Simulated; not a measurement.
A set of 12 reactions (silylene extrusion), with CCSD(T)/CBS values in kJ/mol:

```json
{"reaction": "`O[SiH](Cl)[Si](O)(Cl)Cl` → `O[SiH](Cl)Cl` + `O[Si]Cl`", "ΔE": "123.4"}
{"reaction": "`F[SiH]([SiH3])Cl` → `[SiH3]Cl` + `F[SiH]`", "ΔE": "208.9"}
{"reaction": "`C[SiH2][SiH](C)F` → `C[SiH2]C` + `F[SiH]`", "ΔE": "201.0"}
{"reaction": "`O[SiH](Cl)CF` → `CF` + `O[Si]Cl`", "ΔE": "118.6"}
{"reaction": "`[SiH3]C[O][SnH3]` → `C[O][SnH3]` + `[SiH2]`", "ΔE": "222.2"}
{"reaction": "`N[Si@H](Cl)O[Si@@H](N)O` → `N[SiH](O)Cl` + `N[Si]O`", "ΔE": "270.1"}
{"reaction": "`BO[SiH](F)C=C` → `BOC=C` + `F[SiH]`", "ΔE": "383.2"}
{"reaction": "`[SiH3]C[SiH2]C=S` → `[SiH3]CC=S` + `[SiH2]`", "ΔE": "259.6"}
{"reaction": "`N[Si](N)(F)Cl` → `F[Si]Cl` + `NN`", "ΔE": "479.7"}
{"reaction": "`C[SiH2][NH][GeH3]` → `C[NH][GeH3]` + `[SiH2]`", "ΔE": "378.6"}
{"reaction": "`N[Si@H](Cl)O[Si@@H](N)O` → `N[Si]Cl` + `N[SiH](O)O`", "ΔE": "256.9"}
{"reaction": "`F[SiH2][CH2][SnH2][F]` → `[CH3][SnH2][F]` + `F[SiH]`", "ΔE": "219.7"}
```

Program: an electronic-structure code. Geometries: PBE0-D4/def2-TZVP. ΔE: electronic, gas phase. CBS: MP2 limit from def2 TZ/QZ plus the TZ coupled-cluster correction, frozen cores. This one scheme is used for every species. Functionals use def2-TZVPP. B3LYP here is the variant with VWN-RPA as its local correlation; programs differ in this. Elements past krypton have def2 core potentials. For Ge, Sn outer-core shells are correlated without core-valence functions, which leaves a few kJ/mol of doubt a bond. Scalar relativity is left out up to krypton. One conformer a species, not always the lowest.

Question: Give the mean, mean absolute and largest difference (level minus CCSD(T)/CBS, kJ/mol) for: PBE-D4, r2SCAN-D4, PBE0-D4, ωB97M-V, B2PLYP, PBE, PBE0, B3LYP, MP2/def2-TZVPP, CCSD/def2-TZVPP, HF/def2-QZVPP, SCS-MP2/def2-QZVPP, HF/CBS(def2), MP2/CBS(def2). (An estimate is asked.)

Answer: the program gave:
| level | mean | mean absolute | largest |
| --- | --- | --- | --- |
| PBE-D4 | -9.8 | 14.7 | -37.5 |
| r2SCAN-D4 | 14.4 | 14.4 | 24.3 |
| PBE0-D4 | 5.4 | 8.8 | 19.1 |
| ωB97M-V | -9.9 | 9.9 | -16.0 |
| B2PLYP | -11.4 | 11.4 | -16.2 |
| PBE | -20.5 | 21.0 | -49.1 |
| PBE0 | -4.1 | 8.7 | -19.0 |
| B3LYP | -26.5 | 26.5 | -39.9 |
| MP2/def2-TZVPP | 10.4 | 10.4 | 18.7 |
| CCSD/def2-TZVPP | -8.5 | 8.5 | -13.6 |
| HF/def2-QZVPP | -11.7 | 15.0 | -31.2 |
| SCS-MP2/def2-QZVPP | 3.6 | 4.8 | 8.2 |
| HF/CBS(def2) | -11.6 | 15.0 | -31.2 |
| MP2/CBS(def2) | 17.0 | 17.0 | 26.8 |

The largest T1 diagnostic in the set is 0.016, for `[SiH3]CC=S` (customary mark 0.02).

CCSD(T)/CBS is a level of theory with its own doubt, and the functionals carry their triple-zeta basis error, so these figures describe this set and don't rank the functionals.

Wall times of runs on species here (3 to 14 atoms): PBE-D4/def2-TZVPP single point (29 runs), 0.3 to 4.5 s each on 2 to 4 threads, plus one NVIDIA H100 GPU for 2 of the runs; B97M-V/def2-TZVPP single point (23 runs), 0.65 to 15 s each on 2 to 4 threads; PBE0-D4/def2-TZVP relaxation (29 runs), 1.3 to 62 s each on 2 to 4 threads, plus one NVIDIA H100 GPU for 3 of the runs; PBE0-D4/def2-TZVP vibrational analysis (22 runs), 0.9 s to 4.1 min each on 2 to 4 threads. They ran on various AMD EPYC, Arm Neoverse and Intel Xeon processors (where recorded). Some hosts and some GPUs were shared with other jobs. The program was a development build.
